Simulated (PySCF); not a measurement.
Isomers of C6H9P. Method: PySCF, PBE0-D3(BJ)/def2-SVP geometry optimisation, gas phase. One conformer each; no zero-point energy, no entropy. No frequencies were run at this level. Point groups hold within 0.08 Å.

Question: Order them by energy at this level, lowest first, and give relative energies in kJ/mol.
A. `[CH:1]#[C:2][P:3]([CH3:4])[C:5](=[CH2:6])[CH3:7]` with C2–P3–C5–C6 -12°
B. `[CH2:1]=[CH:2][P:3]([CH3:4])[C:5]#[C:6][CH3:7]` with C1–C2–P3–C4 24°

Answer: B (0.0), A (18.8).

```csv
SMILES,E (Eh),E rel (kJ/mol),dipole (D),point group,"A, B, C (MHz)"
C=CP(C)C#CC,-574.64047,0.0,1.49,C1,"3956, 1087, 959.3"
C#CP(C)C(=C)C,-574.63332,18.8,1.23,C1,"3143, 1726, 1256"
```

Question: How do the relative energies change in single points at PBE0/pcSseg-1 (no added dispersion term) on the same geometries?

Answer: 
| SMILES | PBE0-D3(BJ)/def2-SVP (kJ/mol) | PBE0/pcSseg-1 (kJ/mol) | shift |
| --- | --- | --- | --- |
| C=CP(C)C#CC | 0.0 | 0.0 | 0.0 |
| C#CP(C)C(=C)C | 18.8 | 19.0 | +0.2 |

Each column counts from its own lowest isomer. The order is unchanged; the largest shift is 0.2 kJ/mol.

Question: As an exercise, what shares would exp(−E/RT) give at 500 K from these electronic energies alone (no entropy, no degeneracies)?

Answer: RT = 4.157 kJ/mol: C=CP(C)C#CC 98.9 %, C#CP(C)C(=C)C 1.1 %.

Wall time of the runs with 16 atoms in the input: PBE0/pcSseg-1 NMR shielding (2 runs), 18 to 37 s each; PBE0-D3(BJ)/def2-SVP geometry optimisation (2 runs), 86 to 88 s each. They ran on one thread of Arm Neoverse V2 (where recorded). This isn't a like-for-like benchmark. Some hosts were shared with other jobs, which can slow a run.
